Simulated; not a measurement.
`B[SiH2]Br` + `CN[SiH3]` → `BN(C)[SiH3]` + `[SiH3]Br` at 298.15 K and 1 bar (cleavage of the B–Si bond).

Gas-phase electronic energies from the program, PBE0-D4/def2-TZVP geometries. CBS: MP2 limit from def2 TZ/QZ plus the TZ coupled-cluster correction, frozen cores. For Br outer-core shells are correlated without core-valence functions, which leaves a few kJ/mol of doubt a bond. Scalar relativity is left out up to krypton.

```tsv
species	CCSD(T)/CBS energy (Eh)	H − E (kJ/mol)	S (J/(mol·K))
`B[SiH2]Br`	-2889.59767	115.3	318.5
`CN[SiH3]`	-386.04948	224.3	300.3
`BN(C)[SiH3]`	-411.47782	259.5	321.7
`[SiH3]Br`	-2864.23411	79.2	262.6
```

H − E and S are ideal-gas, rigid-rotor, harmonic terms from PBE0-D4/def2-TZVP, for one conformer and one mirror image of each species. 1 Eh = 2625.50 kJ/mol, R = 8.31446 J/(mol·K).

**Question.** By hand: ΔE, ΔH, ΔS and ΔG.

**Answer.** ΔE = (-411.47782) + (-2864.23411) − (-2889.59767) − (-386.04948) = -0.06478 Eh = -170.1 kJ/mol. Δ(H − E) = 259.5 + 79.2 − 115.3 − 224.3 = -0.9, so ΔH = -171.0 kJ/mol. ΔS = 321.7 + 262.6 − 318.5 − 300.3 = -34.5 J/(mol·K). ΔG = -171.0 − 298.15 × (-34.5)/1000 = -160.7 kJ/mol.

**Question.** By hand: the equilibrium constant, and the temperature at which ΔG would vanish if ΔH and ΔS stayed fixed.

**Answer.** log₁₀ K = −ΔG/(RT ln 10) = 28.2. ΔG = 0 at ΔH/ΔS = 4957 K, far beyond where these terms or the molecules hold.

ΔH outweighs TΔS. A doubt of 5 kJ/mol in ΔE shifts log₁₀ K by 0.9 here. Other conformers and mirror images would add mixing entropy, several J/(mol·K) or more a flexible species. These are equilibria of isolated gas molecules and say nothing of rates. Largest T1 diagnostic: 0.012 (customary marks: 0.02 for closed shells, 0.045 for open ones).

Wall times of runs on species here (5 to 12 atoms): PBE0-D4/def2-TZVP relaxation (4 runs), 5.5 to 52 s each; PBE0-D4/def2-TZVP vibrational analysis (4 runs), 20 s to 3.8 min each. They ran on 2 to 4 threads of Arm Neoverse V1 or Arm Neoverse V2 (where recorded). Some hosts were shared with other jobs. The program was a development build.
